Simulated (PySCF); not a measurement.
Species: C3H2BrPS.
SMILES with atom numbers: `[Br:1][c:2]1[p:3][cH:4][cH:5][s:6]1` (hydrogens: H7 on C4; H8 on C5)

The calculation used PBE0-D3(BJ)/def2-SVP geometry optimisation, gas phase (PySCF).

(1) List the bond lengths and angles at this level.

## Answers

(1) 
```tsv
bond	length (pm)	order
Br1–C2	187.0	single
C2–P3	172.2	aromatic
P3–C4	177.2	aromatic
C4–C5	136.6	aromatic
C5–S6	171.1	aromatic
C2–S6	171.6	aromatic
C4–H7	109.3	single
C5–H8	109.2	single
```

Orders are formal, as drawn. A selection of angles:
```tsv
angle	degrees
Br1–C2–P3	124.4
Br1–C2–S6	117.3
P3–C2–S6	118.3
C2–P3–C4	92.3
P3–C4–C5	117.8
P3–C4–H7	121.4
C5–C4–H7	120.8
C4–C5–S6	116.3
C4–C5–H8	126.3
S6–C5–H8	117.4
C2–S6–C5	95.3
```

P3 (phosphorus bonded to 2 C) is bent (angle 92.3°). S6 (thiophene-type sulfur) is bent (angle 95.3°). The 2 C–P bonds span 1.722 Å (C2–P3, aromatic) to 1.772 Å (P3–C4, aromatic), a spread of 0.050 Å. The 5-membered ring C2–P3–C4–C5–S6 has internal angles of 92.3° to 118.3° (sum 540°, against 540° for a flat polygon); it is planar, 0.00 Å rms from its mean plane, widest ring torsion 0°. The 6 heavy atoms lie in one plane (0.001 Å rms).

Point group: Cs (every atom within 0.08 Å of its image). No frequency check.

Time and hardware: the PBE0-D3(BJ)/def2-SVP geometry optimisation behind this (8 atoms in its input) took 50 s of wall time on one thread of Arm Neoverse V1, with a peak memory of 0.55 GiB. The host was shared with other jobs, which can slow a run.
